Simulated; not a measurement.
The structure below was handed to an optimiser as a first guess. BH(CH3)2, start shape: T-shaped; pre-relaxed with PBE0-D3(BJ)/def2-TZVP. The geometry shown is the pre-relaxed one.

```xyz
10

B     -0.3957     0.0000     0.4538
H     -1.2357     0.0000     1.3159
C     -0.8845     0.0000    -1.0274
H     -0.0951     0.0000    -1.7824
H     -1.5349    -0.8668    -1.2005
H     -1.5349     0.8668    -1.2005
C      1.1188     0.0000     0.8260
H      1.3492     0.0000     1.8915
H      1.6065    -0.8674     0.3619
H      1.6065     0.8674     0.3619
```
Charge 0, spin multiplicity 1.

Question: What does the optimisation end at, by frozen-core MP2/def2-TZVP, restricted?

Answer: After 3 energy evaluations the energy has fallen by 0.04 kcal/mol and the intended bonds are there, in a shape that is trigonal planar. The end point (Cs): first-order saddle, 133i cm⁻¹. The lowest imaginary mode moves mainly H10, H9, H8, H2. The symmetry of the start probably held the run here.
Followed downhill from there, the structure relaxes by a further 0.35 kcal/mol and now the bonds are those of the previous point, in a shape that is trigonal planar (now against before: another conformation, C–B–C–H torsions 18/98/99/146° against 0/57/123/180°). The end point (C2): minimum.

Final distances B1–H2 1.200 Å, B1–C3 1.563 Å, B1–C7 1.563 Å; angles at B1 119, 119, 123°.

Bonds are judged by distance (1.2 times the sum of covalent radii, 1.32 for bridging hydrogen, 1.5 where pieces are held stiffly; atoms across a flat four-ring of two O, N, S or halogen bridges, and doubly bridged s-block atoms, are not joined).
